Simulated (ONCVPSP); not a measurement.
**Fm ONCV: all-electron and pseudo phase curves**

fermium, optimised norm-conserving Vanderbilt (ONCV), made with ONCVPSP 4.0.1 (PBEsol, fully relativistic). Core [Xe] 4f14 5d10, reference 5f12 6s2 6p6 6d1 7s1. Waves: 6s+7s: rc 2.40 bohr, ncon 4, nbas 8, qcut 4.8 1/bohr, 2 projectors; 6p: rc 1.70 bohr, ncon 4, nbas 9, qcut 4.5 1/bohr, 2 projectors, debl 3.4 Ha; 6d: rc 4.00 bohr, ncon 5, nbas 9, qcut 4.5 1/bohr, 1 projector; 5f: rc 1.50 bohr, ncon 4, nbas 9, qcut 11.7 1/bohr, 2 projectors, debl 1.2 Ha. Local part: polynomial inside 0.95 bohr (lpopt 5, dvloc0 1 Ha). Core correction: Teter function fitted to the true core (icmod 2), fcfact 0.6.

Open shells are filled in proportion to 2j + 1.

The phase is arctan(r·R′/R) of the radial function R(r), unwrapped; energies in Ha, scanned from -4 to 5 Ha. A pole is an energy at which the radial function vanishes at the test radius. The pseudo phase is shifted by a multiple of π to meet the all-electron one at the reference energy, and phase errors are pseudo minus all-electron; the curves can meet again beyond the range given. Levels narrower than the energy grid can be missing from the lists of poles. Where the grid stepped over a known ghost or core level, its pole and its step of π were put in at the level’s energy. n/a: not evaluated, since a narrow level or a reset projector energy made the automatic matching unsafe.

```json
{"channel": "s", "radius (bohr)": "2.43", "reference energy (Ha)": "-0.16", "poles, all-electron": "-2.13, 2.38", "poles, pseudo": "-2.13, 2.24, 4.88", "unbroken range about the reference energy with phases within 0.05 rad": "below 2.9", "phase error 1 Ha above the reference energy (rad)": "-0.003"}
{"channel": "p3/2", "radius (bohr)": "1.73", "reference energy (Ha)": "-0.80", "poles, all-electron": "1.35", "poles, pseudo": "1.35", "unbroken range about the reference energy with phases within 0.05 rad": "n/a", "phase error 1 Ha above the reference energy (rad)": "n/a"}
{"channel": "p1/2", "radius (bohr)": "1.73", "reference energy (Ha)": "-1.34", "poles, all-electron": "-0.07", "poles, pseudo": "-0.06", "unbroken range about the reference energy with phases within 0.05 rad": "below -0.5", "phase error 1 Ha above the reference energy (rad)": "+0.005"}
{"channel": "d5/2", "radius (bohr)": "4.07", "reference energy (Ha)": "-0.02", "poles, all-electron": "0.15, 1.44, 3.60", "poles, pseudo": "-1.76, 0.15, 1.47, 3.65", "unbroken range about the reference energy with phases within 0.05 rad": "-1.8 to 0.5", "phase error 1 Ha above the reference energy (rad)": "+0.011"}
{"channel": "d3/2", "radius (bohr)": "4.07", "reference energy (Ha)": "-0.04", "poles, all-electron": "0.10, 1.37, 3.50", "poles, pseudo": "-1.27, 0.10, 1.43, 3.68", "unbroken range about the reference energy with phases within 0.05 rad": "-1.3 to 0.4", "phase error 1 Ha above the reference energy (rad)": "+0.016"}
{"channel": "f7/2", "radius (bohr)": "1.53", "reference energy (Ha)": "-0.15", "poles, all-electron": "0.63", "poles, pseudo": "0.63", "unbroken range about the reference energy with phases within 0.05 rad": "the whole range", "phase error 1 Ha above the reference energy (rad)": "-0.000"}
{"channel": "f5/2", "radius (bohr)": "1.53", "reference energy (Ha)": "-0.22", "poles, all-electron": "0.50", "poles, pseudo": "0.50", "unbroken range about the reference energy with phases within 0.05 rad": "the whole range", "phase error 1 Ha above the reference energy (rad)": "-0.000"}
```

Note: ghosts flagged at negative energy: s at -305.0 eV, p3/2 at -88.5 eV, d5/2 at -48.0 eV, d3/2 at -34.7 eV, p1/2 at -12.6 eV; no localised positive-energy state flagged. A true bound ghost makes a file unfit for plane-wave use.

Phases in the d3/2 channel:

| E (Ha) | all-electron | pseudo |
| --- | --- | --- |
| -3.98 | 1.475 | 4.617 |
| -3.50 | 1.468 | 4.610 |
| -3.02 | 1.459 | 4.601 |
| -2.54 | 1.448 | 4.590 |
| -2.06 | 1.432 | 4.574 |
| -1.58 | 1.409 | 4.551 |
| -1.10 | 1.370 | 1.370 |
| -0.62 | 1.279 | 1.279 |
| -0.14 | 0.268 | 0.270 |
| 0.34 | -1.987 | -1.972 |
| 0.82 | -4.451 | -4.427 |
| 1.30 | -4.694 | -4.680 |
| 1.78 | -4.838 | -4.803 |
| 2.26 | -6.349 | -5.282 |
| 2.74 | -7.717 | -7.646 |
| 3.22 | -7.819 | -7.795 |
| 3.70 | -7.877 | -7.856 |
| 4.18 | -7.951 | -7.917 |
| 4.66 | -8.345 | -8.103 |

Cost: the ONCVPSP run behind this took 7.3 s (wall time) on one thread (processor not recorded).
